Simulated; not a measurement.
The numbers below are computed, except where a source is named.
Problem. Species: Ra+. Configuration: [Rn] 7s1. Code: a radial shooting solver on a logarithmic mesh with Libxc functionals. Model: scalar-relativistic Kohn-Sham, LB94 model potential, spin-polarised, spherical densities, finite nucleus; open shells are filled with parallel spins first (spin-orbit coupling, left out, can overturn this in heavy ions); Fermi nuclear charge, rms radius 5.7211 fm. Some entries of the table are withheld. Estimate them.

orbital  occ.  eigenvalue (eV)  <1/r> (bohr^-1)  <r^2> (bohr^2)
1s up       1        -104454.4            113.6       0.0002955
1s down     1        -104454.4            113.6       0.0002955
2s up       1        -19227.41            26.75        0.004438
2s down     1        -19227.40            26.75        0.004438
2p up       3        -16216.62            22.87        0.003882
2p down     3        -16216.62            22.87        0.003882
3s up       1        -4785.895            9.887         0.02844
3s down     1        -4785.888            9.887         0.02844
3p up       3        -3939.749            8.786         0.03000
3p down     3        -3939.743            8.786         0.03000
3d up       5        -3151.691            8.196         0.02491
3d down     5        -3151.685            8.196         0.02491
4s up       1        -1183.259            4.284          0.1336
4s down     1        -1183.252            4.284          0.1336
4p up       3        -907.4330            3.807          0.1544
4p down     3        -907.4274            3.807          0.1544
4d up       5        -611.2142            3.441          0.1698
4d down     5        -611.2092            3.441          0.1698
4f up       7        -290.8157            3.095          0.1759
4f down     7        -290.8099            3.095          0.1759
5s up       1        -256.1577            1.906          0.5942
5s down     1        -256.1463            1.906          0.5942
5p up       3        -172.8292            1.641          0.7611
5p down     3        -172.8282            1.641          0.7612
5d down     5         -82.0090            1.330           1.115
5d up       5         -82.0028            1.330           1.115
6s down     1         -46.4335           0.7952           3.057
6s up       1         -46.4032           0.7975           3.031
6p down     3         -27.4117           0.6212           4.842
6p up       3         -27.1654           0.6292           4.706
7s down     0         -12.5495           0.3144             (1)
7s up       1         -11.3860           0.3126             (2)
6d down     0         -11.0617           0.3728           12.83
6d up       0         -10.1275           0.3839           12.44
7p down     0          -8.7550           0.2482           28.79
7p up       0          -7.7921           0.2362           31.19

Solution. 
(1) 7s down <r^2> (bohr^2): 17.85
(2) 7s up <r^2> (bohr^2): 18.27

Cost: the run behind this took 8.8 s on one thread (processor not recorded).
